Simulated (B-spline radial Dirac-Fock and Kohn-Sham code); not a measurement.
Binding energies of Pa¹⁶⁺

System: Pa¹⁶⁺, [Xe] 4f14 5d7; nuclear rms radius 5.6995 fm (A = 231).

Model: multi-electron Dirac-Fock with separately optimised hole states, Breit and Lamb-shift corrections added in first order. Program: a radial finite-basis atomic code. The model has no electron correlation. Energies are counted from the vacuum level. Subshells whose hole state is unreliable or did not converge are left out.

All terms are in eV, carry their sign (relaxation lowers the binding energy) and add up to the binding energy; ⟨r⟩ is the mean radius of the orbital in the initial state.

```
subshell  −ε (Koopmans)  relaxation    Gaunt  retardation      QED  binding energy  ⟨r⟩ (bohr)
      1s       113712.0      -95.32  -511.21        49.29  -246.24        112908.5       0.014
      2s        21578.3      -54.01   -61.77         4.77   -40.44         21426.9       0.057
   2p1/2        20783.3      -59.71  -104.33        10.08    -2.94         20626.4       0.047
   2p3/2        17153.3      -53.89   -66.57        15.73    -5.20         17043.4       0.057
      3s         5729.5      -27.42   -12.19         0.93    -9.53          5681.3       0.149
   3p1/2         5369.4      -28.95   -20.65         1.65    -0.98          5320.5       0.141
   3p3/2         4526.3      -25.80   -12.73         3.17    -1.39          4489.6       0.159
   3d5/2         3786.3      -28.36    -6.51         0.99     0.23          3752.7       0.142
      4s         1709.7       -9.29    -2.85         0.23    -2.53          1695.3       0.325
   4p1/2         1546.9       -9.42    -4.87         0.38    -0.21          1532.7       0.324
   4p3/2         1324.9       -7.89    -2.74         0.77    -0.32          1314.7       0.358
   4d5/2         1022.3       -7.77    -0.92         0.16     0.09          1013.9       0.367
   4f5/2          678.6       -8.42     0.01        -0.07     0.17           670.3       0.356
   4f7/2          668.1       -8.17     0.30        -0.07     0.13           660.3       0.361
      5s          602.2       -1.56    -0.70         0.05    -0.65           599.3       0.674
   5p1/2          534.9       -1.48    -1.14         0.08    -0.04           532.4       0.697
   5p3/2          479.8       -1.14    -0.62         0.19    -0.07           478.2       0.762
      5d          373.7       -0.90    -0.20         0.03     0.04           372.7       0.847
```

For the deepest level, K (1s), the Breit terms make up -0.409 % of the binding energy, QED -0.218 % and orbital relaxation -0.084 %.

Spin-orbit splittings: 2p 3583.0 eV, 3p 830.9 eV, 4p 218.0 eV, 4f 10.05 eV, 5p 54.21 eV.

Going to the tabulated ground configuration of the next ion removes an electron from O4,5 (5d), computed at 372.7 eV. NIST lists 369 ± 3 eV as the ionisation energy of this species (theoretical), -3.66 eV from the computed value. Where a p, d or f shell is open in either ion the computed value averages over both j values and all terms, while the table refers to the lowest levels; that difference holds spin-orbit splitting (largest in heavy or highly charged ions), term energies where several electrons share open shells, and correlation, and it can reach 10 % or more.
